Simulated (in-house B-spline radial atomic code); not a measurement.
**Binding energies in the thorium ion Th⁺**

NIST's tabulated ground configuration is [Rn] 6d1 7s2; each binding energy is the energy of the ion with one electron taken from that subshell, relaxed, less that of the parent. Method: Dirac-Hartree-Fock, average of configuration, Fermi nucleus of rms radius 5.7848 fm. Calculated with a radial B-spline atomic code at the basis-set limit. Energies include first-order Breit, QED and recoil terms.

```tsv
subshell	X-ray name	binding energy (eV)	-ε (eV)	relaxation (eV)
1s	K	109659	110442.9	102.4
2s	L1	20494.7	20648.8	61.1
2p1/2	L2	19709.8	19869.1	66.8
2p3/2	L3	16317.2	16432.0	61.1
3s	M1	5208.6	5262.3	34.2
3p1/2	M2	4854.8	4909.3	35.7
3p3/2	M3	4070.7	4113.6	32.6
4s	N1	1353.3	1373.4	15.4
4p1/2	N2	1194.6	1214.3	15.5
4p3/2	N3	990.7	1006.6	13.9
4f5/2	N6	361.8	375.8	14.3
4f7/2	N7	352.6	366.1	14.0
5s	O1	315.4	322.3	5.9
5p1/2	O2	252.7	259.2	5.7
5p3/2	O3	206.4	211.7	5.1
6s	P1	61.77	63.65	1.72
6p1/2	P2	41.37	43.05	1.59
6p3/2	P3	33.07	34.35	1.27
6d	-	12.24	12.71	0.50
7s	-	11.32	11.53	0.19
```

Relaxation = -ε minus the binding energy without Breit, QED and recoil terms.

Emission lines follow as differences of binding energies, with λ = 12398.42 eV·Å / E:

```csv
line,holes,energy (eV),wavelength (Å)
K-L3,1s → 2p3/2,93342.1,0.13283
K-L2,1s → 2p1/2,89949.5,0.13784
K-M3,1s → 3p3/2,105588.6,0.11742
L1-M3,2s → 3p3/2,16424.0,0.7549
L3-M1,2p3/2 → 3s,11108.6,1.1161
```

Question: What screening constant σ does Moseley's law, E = (3/4)·13.6057 eV·(Z - σ)², need for K-L3?

Answer: σ = -5.64.

Moseley's non-relativistic formula needs a falling, then negative, screening constant for heavy elements, because relativity binds the 1s electron more strongly than the formula allows.

Question: What does it cost to remove both a 4s and a 6d electron?

Answer: 1375.2 eV, which is 9.679 eV more than the two single binding energies together.

Question: What does it cost to remove both a 4s and a 5p3/2 electron?

Answer: 1582.8 eV, which is 23.11 eV more than the two single binding energies together.

Question: What does it cost to remove both a 3p1/2 and a 6p3/2 electron?

Answer: 4900.2 eV, which is 12.29 eV more than the two single binding energies together.

Cost: 40 timed runs behind this took 1.6 to 2.5 s of wall time each (median 2.1 s), on one thread (processor not recorded).
